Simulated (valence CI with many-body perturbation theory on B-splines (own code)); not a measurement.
**Valence orbitals of Sg XXXV**

Method: configuration interaction combined with many-body perturbation theory (CI+MBPT): four valence electrons over a frozen Dirac-Fock core [Xe] 4f14, radial functions for each j: 7 s, 7 p, 8 d, 6 f, 4 g, 1 h, with the one-electron correlation potential Σ1, the two-electron term Σ2, the three-electron term Σ3, Breit, model QED; selected CI, second order for the rest, scaled by the run's own slope (own B-spline code, finite nucleus).

No measured spectrum was set against this ion. As an estimate, large intervals hold to a few tenths of a per cent, small ones and those within an open d or f shell to about a per cent. Excitations out of the core, of the other parity, are not computed and may begin above about 115 eV (a cautious bound); beyond it only levels of the ground parity were kept, without lifetimes.

These are the spectroscopic orbitals of the CI (the correlating ones are not listed), shaped by the core and the other valence electrons. h is the expectation value of the core's Dirac-Fock operator, without the valence repulsion; Σ1 is computed up to l = 3 at one energy for each symmetry, that of its lowest orbital but kept below the first core excitation, so for empty shells it is not the orbital's own correlation shift; Breit and QED include the response of the core.

```tsv
Orbital	h (hartree)	Σ1 (cm⁻¹)	Breit (cm⁻¹)	QED (cm⁻¹)	⟨r⟩ (bohr)
6s1/2	-36.172	-15971	6523	5050	0.8262
7s1/2	-23.959	-6386	3486	2712	1.246
8s1/2	-17.085	-3377	2047	1624	1.751
6p1/2	-34.38	-15670	9806	813	0.8479
7p1/2	-22.97	-6591	5374	452	1.277
8p1/2	-16.479	-3547	3151	275	1.793
6p3/2	-31.52	-10783	4128	921	0.9307
7p3/2	-21.407	-4985	2362	531	1.374
8p3/2	-15.525	-2802	1726	329	1.906
5d3/2	-46.407	-21130	7919	-887	0.5708
6d3/2	-28.743	-10189	3635	-301	0.9663
7d3/2	-19.826	-5130	2050	-162	1.436
5d5/2	-45.305	-19234	4715	-374	0.5872
6d5/2	-28.218	-10073	2283	-86.4	0.9859
7d5/2	-19.529	-5108	1341	-43.2	1.460
5f5/2	-38.298	-37139	1767	-830	0.6152
6f5/2	-24.891	-10993	1013	-341	1.046
5f7/2	-38.013	-31844	289	-617	0.6218
6f7/2	-24.742	-10458	295	-244	1.053
5g7/2	-31.391		-485	-434	0.6446
5g9/2	-31.353		-1094	-381	0.6467
```

Among the shells of the start configuration 5d4, Σ1 is largest in size for 5d3/2, where it is 0.21 % of h.

Lowest root of each symmetry, sizes in configuration state functions:

| J | Parity | Roots | Reference | Variational | Second order | Change by selected CI (cm⁻¹) | Change by second order (cm⁻¹) |
| --- | --- | --- | --- | --- | --- | --- | --- |
| 0 | even | 6 | 64 | 7340 | 52734 | -4252 | -2 |
| 1 | even | 5 | 150 | 13470 | 107797 | -3325 | -5 |
| 2 | even | 9 | 231 | 20000 | 180093 | -3912 | -7 |
| 3 | even | 7 | 246 | 21916 | 211917 | -4009 | -7 |
| 4 | even | 8 | 241 | 22516 | 250816 | -3889 | -7 |
| 5 | even | 3 | 187 | 18127 | 203195 | -3286 | -9 |
| 6 | even | 3 | 138 | 14400 | 155562 | -3442 | -9 |
| 0 | odd | 1 | 22 | 7556 | 26946 | -10049 | -8 |
| 1 | odd | 3 | 63 | 16659 | 111050 | -13126 | -8 |
| 2 | odd | 6 | 89 | 26978 | 174730 | -8074 | -6 |
| 3 | odd | 6 | 94 | 29443 | 200026 | -8518 | -7 |
| 4 | odd | 5 | 83 | 27415 | 187381 | -7817 | -6 |
| 5 | odd | 4 | 62 | 25581 | 186407 | -8117 | -12 |
| 6 | odd | 4 | 38 | 23786 | 163769 | -6743 | -9 |
| 7 | odd | 2 | 19 | 16963 | 143713 | -7491 | -10 |
| 8 | odd | 1 | 7 | 9056 | 90083 | -7478 | -10 |

Cost: the calculation behind this took 1.7 min (wall time) on one thread of Intel Xeon at 2.3 GHz. The host was shared with other jobs, which can slow a run.
